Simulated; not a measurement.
Reaction: SnH2F2 (SMILES [F][SnH2][F]) → SnH2F (SMILES [F][SnH2], doublet) + F (doublet) (the F-Sn bond breaks)
Each species at its own B3LYP-D3(BJ)/def2-TZVP minimum.

Quantity: bond dissociation energy (electronic), in kcal/mol. Radicals and triplets start from unrestricted determinants; spin-orbit coupling is neglected. Cores are frozen in correlated methods (noble-gas shells, and filled d and f shells in the p block). Past Kr the def2 sets carry scalar-relativistic core potentials. CBS(X,Y): correlation extrapolated as X^-3, Hartree-Fock from the larger set. A bracket is a step between two methods taken in the basis named. Spin-orbit terms, left out, reach several kcal/mol for Br and I, and more for heavier atoms.

CCSD(T)/CBS(def2-TZVPP,def2-QZVPP) + [CCSDT(Q) - CCSD(T)]/def2-SVP gives 124.8 kcal/mol.

**Question.** How far off this value is PBE/def2-TZVPD, in which direction, and how far these levels: r2SCAN/def2-TZVPD, PBE0/def2-TZVPD, wB97M-V/def2-TZVPD, B2PLYP/def2-TZVPD, CCSD(T)/CBS(def2-TZVPP,def2-QZVPP)?

**Answer.** PBE gives 120.1 kcal/mol, 4.7 kcal/mol below it. Differences of the others: r2SCAN/def2-TZVPD -7.6; PBE0/def2-TZVPD -9.7; wB97M-V/def2-TZVPD -6.1; B2PLYP/def2-TZVPD -5.7; CCSD(T)/CBS(def2-TZVPP,def2-QZVPP) -0.2 kcal/mol.
